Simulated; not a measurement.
Consider the redistribution: `CB(C)[SiH2]N` + `B[N](C)[ZnH]` → `BN(C)[SiH2]N` + `C[B](C)[ZnH]`.

Calculated with an electronic-structure code (gas phase, PBE0-D4/def2-TZVP geometries, no zero-point term in ΔE). CCSD(T)/CBS is the MP2 limit (def2-TZVPP, def2-QZVPP) plus CCSD(T) − MP2 in def2-TZVPP, frozen cores. Functionals use def2-TZVPP. B3LYP here is the variant with VWN-RPA as its local correlation; programs differ in this. Scalar relativity is left out up to krypton. One conformer a species, not always the lowest.

```tsv
level	ΔE (kJ/mol)	difference from CCSD(T)/CBS
PBE0-D4	-22.4	2.2
B3LYP-D4	-27.7	-3.1
ωB97X-V	-24.1	0.5
ωB97M-V	-31.9	-7.3
PBE	-18.8	5.8
r2SCAN	-20.8	3.8
PBE0	-21.7	2.9
HF/def2-TZVPP	-29.7	-5.1
CCSD/def2-TZVPP	-22.8	1.8
SCS-MP2/def2-QZVPP	-25.2	-0.6
CCSD(T)/CBS	-24.6	0
```

Largest T1 diagnostic among the species: 0.016.

In def2-TZVPP, CCSD(T) changes the Hartree–Fock value by +7.9 kJ/mol (the triples alone add +1.0 kJ/mol) and MP2 by +5.7 kJ/mol.

Wall times of runs on species here: CCSD(T)/def2-TZVPP single point (2 runs), 3.9 to 7.3 min each. They ran on 4 threads of Arm Neoverse V2 (where recorded). Some shared hosts; development build.
